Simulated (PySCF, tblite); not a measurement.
Isomers of C6H10F2O. Calculated harmonic vibrations of the isolated species, GFN2-xTB (tblite), most abundant isotopes, no scaling. Against measured fundamentals such values can be off by several per cent, at times by over 20. One conformer each.

Electronic energies: PBE0/pcSseg-1 single points on the GFN2-xTB geometries (PySCF, gas phase).

| SMILES | electronic energy, lowest = 0 (kJ/mol) |
| --- | --- |
| CCC(F)(CC)C(=O)F | 10.2 |
| C[C@H](F)C(C)(C)C(=O)F | 0.0 |
| CC(C)[C@](C)(F)C(=O)F | 11.7 |

Question: How do GFN2-xTB zero-point energies change the relative energies?

Answer: 
```tsv
SMILES	ZPE (kJ/mol)	of it from modes above 1550 cm⁻¹	electronic (kJ/mol)	with ZPE, lowest = 0 (kJ/mol)	lowest mode (cm⁻¹)	rings
C[C@H](F)C(C)(C)C(=O)F	397.2	192.8	0.0	0.0	44	0
CCC(F)(CC)C(=O)F	397.4	192.1	10.2	10.4	34	0
CC(C)[C@](C)(F)C(=O)F	397.2	192.6	11.7	11.7	53	0
```

The zero-point energies span 0.2 kJ/mol, from `C[C@H](F)C(C)(C)C(=O)F` to `CCC(F)(CC)C(=O)F`. The order is unchanged.

Question: And how do the electronic energies of GFN2-xTB itself compare?

Answer: `C[C@H](F)C(C)(C)C(=O)F` 0.0; `CCC(F)(CC)C(=O)F` 21.9; `CC(C)[C@](C)(F)C(=O)F` 16.9 kJ/mol, lowest = 0. Against the energies above, taken from the same isomer `C[C@H](F)C(C)(C)C(=O)F`, the largest difference is 11.7 kJ/mol.

Question: What do entropy and thermal enthalpy add at 298.15 K and 1 bar (rigid rotor, harmonic oscillator, one conformer each)?

Answer: 
| SMILES | point group | symmetry number | S (J/(mol K)) | H − H(0) (kJ/mol) | ZPE + H − H(0) − TS (kJ/mol) |
| --- | --- | --- | --- | --- | --- |
| C[C@H](F)C(C)(C)C(=O)F | C1 | 1 | 417.2 | 30.17 | 303.0 |
| CCC(F)(CC)C(=O)F | Cs | 1 | 424.1 | 30.39 | 301.4 |
| CC(C)[C@](C)(F)C(=O)F | C1 | 1 | 412.9 | 29.94 | 304.1 |

Wall time of the runs with 19 atoms in the input, where recorded: PBE0/pcSseg-1 NMR shielding in PySCF (3 runs), 35 to 96 s each. They ran on one thread of Arm Neoverse V1 (where recorded). Each time covers all that its run computed. Some hosts were shared, so the times are rough.
